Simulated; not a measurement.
Species: Cn I. Configuration: [Rn] 5f14 6d10 7s2 (a chosen configuration; the ground configuration is not known). All-electron calculation, Dirac Kohn-Sham, exchange-only PBE, spin-unpolarised, spherical densities, point nucleus. Program: a radial shooting solver on a logarithmic mesh with Libxc functionals.

Normalised radial functions P(r) = r R(r) (large component), r in bohr:

r,6p1/2,5f7/2,6p3/2
0.001648,0.0681,0.0000,0.0075
0.002269,0.0859,0.0000,0.0129
0.00315,0.1097,0.0000,0.0223
0.004339,0.1393,0.0000,0.0372
0.006023,0.1762,0.0001,0.0613
0.008361,0.2172,0.0003,0.0967
0.01151,0.2524,0.0008,0.1423
0.01598,0.2644,0.0026,0.1933
0.02219,0.2204,0.0081,0.2268
0.03056,0.0919,0.0231,0.2042
0.04242,-0.1244,0.0622,0.0817
0.05888,-0.3264,0.1512,-0.1320
0.08109,-0.3119,0.3145,-0.2979
0.1126,0.0446,0.5531,-0.1992
0.155,0.4497,0.7404,0.1845
0.2152,0.3094,0.6366,0.4168
0.2987,-0.4119,0.0476,0.0062
0.4114,-0.6509,-0.7794,-0.5590
0.5711,0.1987,-1.2947,-0.3101
0.7928,1.1155,-1.1515,0.6139
1.092,1.0968,-0.6680,1.0869
1.516,0.5323,-0.2523,0.8077
2.104,0.1365,-0.0606,0.3320
2.897,0.0183,-0.0090,0.0800
4.022,0.0010,-0.0006,0.0096
5.539,0.0000,0.0000,0.0005
7.689,0.0000,0.0000,0.0000
10.67,0.0000,0.0000,0.0000

6p1/2: eigenvalue -95.461 eV, 4 radial nodes at r = 0.0355, 0.109, 0.250, 0.539 bohr, <r> = 0.993 bohr, 90 % of the charge inside 1.41 bohr. 5f7/2: eigenvalue -67.427 eV, 1 radial node at r = 0.305 bohr, <r> = 0.721 bohr, 90 % of the charge inside 1.09 bohr. 6p3/2: eigenvalue -51.308 eV, 4 radial nodes at r = 0.0486, 0.135, 0.300, 0.642 bohr, <r> = 1.23 bohr, 90 % of the charge inside 1.76 bohr.

Run time: the calculation behind this needed 0.33 s on one thread (processor not recorded).
